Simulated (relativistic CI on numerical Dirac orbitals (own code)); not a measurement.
Es⁶⁷⁺: q coefficients and field-shift factors

Calculated at this level of theory: Dirac-Coulomb-Breit CI, separate exchange-only KLI orbitals for each configuration, derivatives by finite differences, unscaled Slater integrals, QED left out (own radial code, finite nucleus).

Configuration list (outside the closed core [Ar] 3d10): 4s²4p², 4s²4p4d, 4s4p³, 4s²4d², 4p⁴, 4s²4p4f, 4s4p²4d, 4s²4f². Levels of other configurations are missing.

With x = (α/α₀)² − 1 an excitation energy changes as ω = ω₀ + qx; K = 2q/ω₀ is the relative enhancement. Terms are leading LS components, so labels can repeat. The field-shift factor is F = δν/δ⟨r²⟩ for the transition from the lowest level.

Lowest level 4s²4p² ³P0.

```csv
Level,ω₀ (cm⁻¹),q (cm⁻¹),F (GHz/fm²)
4s²4p² ³P1,3715252,5.613e+06,-4390
4s²4p² ¹D2,3766417,5.605e+06,-4400
4s4p³ ³P°2,5123994,6.043e+06,-29700
4s4p³ ³D°1,5308944,6.015e+06,-28300
4s²4p4d ³F°2,5709322,5.753e+06,-4290
4s²4p4d ³D°1,5966620,5.788e+06,-5900
4s²4p4d ³P°2,6581918,6.554e+06,-4460
4s²4p4d ³F°3,6594814,6.562e+06,-4180
4s4p²4d ³D1,7114164,6.204e+06,-29900
4s4p²4d ³D2,7166411,6.214e+06,-29900
4s²4p² ³P2,7522828,1.122e+07,-8950
4s²4p² ¹S0,7636678,1.123e+07,-8940
4s4p²4d ³D3,7948652,6.999e+06,-29400
4s4p²4d ³F2,8057055,7.009e+06,-29800
4s²4p4f ³G3,8679895,6.559e+06,-4110
4s²4p4f ³F2,8760463,6.599e+06,-4230
4s4p³ ³D°2,8775901,1.162e+07,-33900
4s4p³ ³D°3,8898626,1.163e+07,-33700
4s²4p4f ³D3,8961217,6.792e+06,-4400
4s²4p4f ³G4,8962505,6.792e+06,-4020
4s4p³ ³P°0,8968447,1.161e+07,-32900
4s4p³ ³P°1,9080642,1.164e+07,-33100
4s4p³ ¹D°2,9090712,1.16e+07,-32000
```

At this charge energies of transitions that change n are usually good to better than 1 %, and those within a shell (Δn = 0) to a few per cent.

Which transition from the lowest level has the largest |K|?

4s²4p² ³P1 at 3715252 cm⁻¹, K = 3.02.
